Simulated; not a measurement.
Task: All-electron atom: neutral roentgenium in [Rn] 5f14 6d10 7s0.75 6f0.25 (fractional occupations, a model configuration). Method: Dirac Kohn-Sham, LDA (Slater exchange, VWN5 correlation), spin-unpolarised, spherical densities, point nucleus; open shells fill j = l - 1/2 first; computed with a radial shooting solver on a logarithmic mesh with Libxc functionals.

Spin-orbit splittings of the eigenvalues, e(l+1/2) - e(l-1/2), with zeta = 2 splitting/(2l+1) and mean radii in bohr:

| shell | occ. | splitting (eV) | zeta (eV) | <r> j=l-1/2 | <r> j=l+1/2 |
|---|---|---|---|---|---|
| 2p | 6 | 10340 | 6896 | 0.03182 | 0.04509 |
| 3p | 6 | 2497 | 1665 | 0.1003 | 0.1239 |
| 3d | 10 | 429.1 | 171.6 | 0.1056 | 0.1121 |
| 4p | 6 | 708.7 | 472.4 | 0.2283 | 0.2718 |
| 4d | 10 | 114.8 | 45.92 | 0.2632 | 0.2747 |
| 4f | 14 | 33.64 | 9.611 | 0.2541 | 0.2595 |
| 5p | 6 | 202.1 | 134.7 | 0.4691 | 0.5554 |
| 5d | 10 | 28.53 | 11.41 | 0.5889 | 0.6150 |
| 5f | 14 | 5.830 | 1.666 | 0.7239 | 0.7418 |
| 6p | 6 | 40.45 | 26.96 | 1.021 | 1.266 |
| 6d | 10 | 2.771 | 1.109 | 1.750 | 1.922 |
| 6f | 0.25 | ? | ? | 39.53 | 39.53 |

Estimate the 6f splitting.

Result: 1.746e-08 eV (zeta = 4.989e-09 eV).

The run behind this took 0.31 s of wall time on one thread of Arm Neoverse V2. The host was shared, so the time is rough.
